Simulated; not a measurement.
# Nudged elastic band run: B₉HN₉Cl

Input:

```yaml
crystal:
  lattice:
    - [7.53, 0.0, 0.0]
    - [-3.765, 6.521171, 0.0]
    - [0.0, 0.0, 11.0]
  atoms:
    - { symbol: B, position: [0.01813829, -0.0010694, 0.09216412] }
    - { symbol: "N", position: [0.23980117, 0.11058891, 0.09095188] }
    - { symbol: B, position: [0.01812115, 0.33398937, 0.09233692] }
    - { symbol: "N", position: [0.23978996, 0.44401508, 0.09110314] }
    - { symbol: B, position: [0.017697, 0.66625321, 0.09095184] }
    - { symbol: "N", position: [0.23977488, 0.77729223, 0.09084295] }
    - { symbol: B, position: [0.35082068, -0.00063059, 0.09100106] }
    - { symbol: "N", position: [0.57306703, 0.1105958, 0.09135555] }
    - { symbol: B, position: [0.35098216, 0.33289851, 0.09135231] }
    - { symbol: "N", position: [0.57310063, 0.44395917, 0.0912758] }
    - { symbol: B, position: [0.35081876, 0.66626114, 0.09109022] }
    - { symbol: "N", position: [0.57306684, 0.77728939, 0.09135732] }
    - { symbol: B, position: [0.68312974, -0.00102783, 0.09260275] }
    - { symbol: "N", position: [0.90649443, 0.11063764, 0.09650046] }
    - { symbol: B, position: [0.6841621, 0.33290252, 0.09149281] }
    - { symbol: "N", position: [0.90646934, 0.44401375, 0.09118928] }
    - { symbol: B, position: [0.68416314, 0.66607666, 0.09146554] }
    - { symbol: "N", position: [0.9064754, 0.77726369, 0.09104232] }
    - { symbol: Cl, position: [-0.06580231, 0.11528702, 0.40292882] }
    - { symbol: H, position: [-0.0816548, 0.11286812, 0.28426781] }
basis:
  ecutwfc: 420.0
kpoints:
  mp_grid: { grid: [2, 2, 1] }
hamiltonian:
  xc: pbesol
scf:
  occupations: { method: fermi_dirac, width: 0.02 }
  lower_state_search: "off"
neb:
  images: 7
  f_tol: 0.05
  initial_path: idpp
  max_iterations: 8
  optimiser: fire
  final_atoms:
    - { symbol: B, position: [0.01443822, 0.00493295, 0.13054941] }
    - { symbol: "N", position: [0.23097563, 0.12367527, 0.08713562] }
    - { symbol: B, position: [0.0108467, 0.35310682, 0.08695806] }
    - { symbol: "N", position: [0.22933322, 0.45637862, 0.0821913] }
    - { symbol: B, position: [0.00690521, 0.68031824, 0.07934074] }
    - { symbol: "N", position: [0.22962253, 0.78986913, 0.08013361] }
    - { symbol: B, position: [0.33913035, 0.01258135, 0.07951802] }
    - { symbol: "N", position: [0.56262778, 0.12291442, 0.07594694] }
    - { symbol: B, position: [0.34045973, 0.3429539, 0.08174394] }
    - { symbol: "N", position: [0.56306942, 0.45637389, 0.07525545] }
    - { symbol: B, position: [0.34012084, 0.67935666, 0.0796507] }
    - { symbol: "N", position: [0.56308928, 0.7901244, 0.08217471] }
    - { symbol: B, position: [0.66632832, 0.00859628, 0.08705663] }
    - { symbol: "N", position: [0.89250285, 0.12696738, 0.11940157] }
    - { symbol: B, position: [0.67362738, 0.34582473, 0.07610593] }
    - { symbol: "N", position: [0.89653878, 0.45680414, 0.07572883] }
    - { symbol: B, position: [0.67649931, 0.67897099, 0.08171801] }
    - { symbol: "N", position: [0.89578716, 0.78842748, 0.08709044] }
    - { symbol: Cl, position: [0.02308989, -0.00384011, 0.31299899] }
    - { symbol: H, position: [-0.11795542, 0.13751563, 0.21475562] }
  order_check: false
```

Command:

```bash
$ dft run input.yaml --threads 1 --pin off --max-ram 3072MiB --backend cpu --events-out ev --progress --plain --runs-dir out
```

Output, in part (warnings, iteration lines):

```
NEB end point (image 0): max|allowed force component| = 5.817e-3 eV/Å (the criterion of neb.relax_end_points is 1.000e-2)
NEB end point (image 8): max|allowed force component| = 1.505e-2 eV/Å (the criterion of neb.relax_end_points is 1.000e-2)
NEB iter   1: max|band force component| = 2.984e0 eV/Å  barrier→ = 1.4810 eV  barrier← = 0.5181 eV  Δτ_max = 0.0434 Å  (71 SCF iters)
NEB iter   2: max|band force component| = 2.678e0 eV/Å  barrier→ = 1.2905 eV  barrier← = 0.3276 eV  Δτ_max = 0.0838 Å  (47 SCF iters)
NEB iter   3: max|band force component| = 1.783e0 eV/Å  barrier→ = 1.1385 eV  barrier← = 0.1755 eV  Δτ_max = 0.0269 Å  (49 SCF iters)
NEB iter   4: max|band force component| = 1.505e0 eV/Å  barrier→ = 1.1051 eV  barrier← = 0.1422 eV  Δτ_max = 0.0499 Å  (43 SCF iters)
NEB iter   5: max|band force component| = 8.781e-1 eV/Å  barrier→ = 1.0760 eV  barrier← = 0.1130 eV  Δτ_max = 0.0142 Å  (45 SCF iters)
NEB iter   6: max|band force component| = 7.898e-1 eV/Å  barrier→ = 1.0588 eV  barrier← = 0.0959 eV  Δτ_max = 0.0128 Å  (41 SCF iters)
NEB iter   7: max|band force component| = 6.988e-1 eV/Å  barrier→ = 1.0497 eV  barrier← = 0.0868 eV  Δτ_max = 0.0241 Å  (37 SCF iters)
NEB iter   8: max|band force component| = 5.372e-1 eV/Å  barrier→ = 1.0352 eV  barrier← = 0.0722 eV  Δτ_max = 0.0325 Å  (39 SCF iters)
Error: NEB band did not converge after 8 iterations: max|band force component| = 5.37e-1 eV/Å (threshold 5.0e-2); raise `neb.max_iterations` in a new run, which can start from the last band evaluated (`neb.initial_path`, with `crystal.atoms` and `neb.final_atoms` set to its first and last images), …
```

The run ended unconverged. The band didn't meet its force threshold, so its energies are provisional: the largest band force was still 0.54 eV/Å, and over the last iterations the top moved between 1.04 and 1.06 eV. Limits of this set-up: slab without dipole correction, no dispersion correction for a molecule that may bind weakly.

Final band (atoms are numbered from 1 in the order of the input):

```tsv
image	path coordinate (Å)	energy (eV)	Cl19–H20 (Å)	B1–Cl19 (Å)	N14–H20 (Å)
0	0.00	0.00	1.31	3.66	2.07
1	0.27	0.01	1.31	3.46	1.98
2	0.53	0.06	1.32	3.25	1.89
3	0.79	0.16	1.33	3.01	1.78
4	1.05	0.40	1.40	2.78	1.59
5	1.31	0.80	1.58	2.61	1.35
6	1.57	1.04	1.80	2.44	1.16
7	1.84	1.02	1.96	2.20	1.09
8	2.11	0.96	2.14	2.01	1.06
```

The run took 5.9 min on 1 thread of Arm Neoverse V2 (shared host), peak memory 1 GiB.
